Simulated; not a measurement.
Reactions of `CC(C)=CN`.

Calculated with an electronic-structure code (gas phase, PBE0-D4/def2-TZVP geometries, no zero-point term in ΔE). CBS: MP2 limit from def2 TZ/QZ plus the TZ coupled-cluster correction, frozen cores. This one scheme is used for every species. Double bonds are as drawn, so ΔE can hold a change between cis and trans. Functionals use def2-TZVPP. Elements past krypton have def2 core potentials. For Br, Mo, Te outer-core shells are correlated without core-valence functions, which leaves a few kJ/mol of doubt a bond. Scalar relativity is left out up to krypton. Each species was taken in one conformer, which may not be the lowest.

```csv
reaction,PBE-D4 (kcal/mol)
`CC(C)=CN` + `C=S` → `C/C(C=S)=C/N` + CH₄,-23.0
`CC(C)=CN` + `[NH2][Al]([NH2])[OH]` → `C[O][Al]([NH2])[NH2]` + `C/C=C/N`,16.3
`CC(C)=CN` + `O=CCO` → `COCC=O` + `C/C=C/N`,16.4
`CC(C)=CN` + HBr → `CC(C)=CBr` + NH₃,-0.6
`CC(C)=CN` + `OC(F)[TeH]` → `COC(F)[TeH]` + `C/C=C/N`,14.8
`CC(C)=CN` + `[NH]=[Mo](=[NH])([NH2])[OH]` → `C[O][Mo](=[NH])(=[NH])[NH2]` + `C/C=C/N`,13.2
```

Give the CCSD(T)/CBS values in the same order. (Best estimate.)

Computed: -16.2, 17.5, 15.8, -2.5, 14.0, 14.2 kcal/mol.

Largest T1 diagnostic: 0.022, for `[NH]=[Mo](=[NH])([NH2])[OH]`.

Wall times of runs on species here: PBE0-D4/def2-TZVP vibrational analysis (13 runs), 1.7 s to 7.5 min each. They ran on 2 to 4 threads of various AMD EPYC, Arm Neoverse and Intel Xeon processors (where recorded). Some shared hosts; development build.
